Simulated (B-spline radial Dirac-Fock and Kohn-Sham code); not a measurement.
**Cf: scattering cross sections and density moments**

System: atomic californium, [Rn] 5f9 6d1 7s2 (an excited configuration).

Level of theory: Dirac-Fock orbitals of the configuration average with a finite nucleus; a radial finite-basis atomic code.

* Sum of ⟨r⟩: 59.36 bohr
* Sum of ⟨r²⟩: 97.90 bohr²
* Sum of ⟨1/r⟩: 884.72 per bohr
* Langevin diamagnetic susceptibility: -77.5 × 10⁻⁶ cm³/mol
* Lamb shielding (α²/3)Σ⟨1/r⟩: 15700 ppm

Coherent scattering is the Thomson cross section weighted by f₀², without anomalous dispersion; incoherent scattering is Klein-Nishina weighted by S. The Lamb formula is the non-relativistic shielding expression. Electron correlation is left out.

```csv
hν (keV),coherent (b),incoherent (b),incoherent per electron (b)
8.0478,2969,15.29,0.156
10,2496,17.92,0.183
17.4793,1448,25.53,0.261
20,1240,27.37,0.279
50,357.4,37.55,0.383
100,118.1,39.73,0.405
500,6.718,27.46,0.280
1000,1.791,20.43,0.208
```

Incoherent scattering overtakes coherent scattering between 100 and 500 keV.

Values without a named source are computed, but for edge energies of neutral atoms, which are taken from tables.
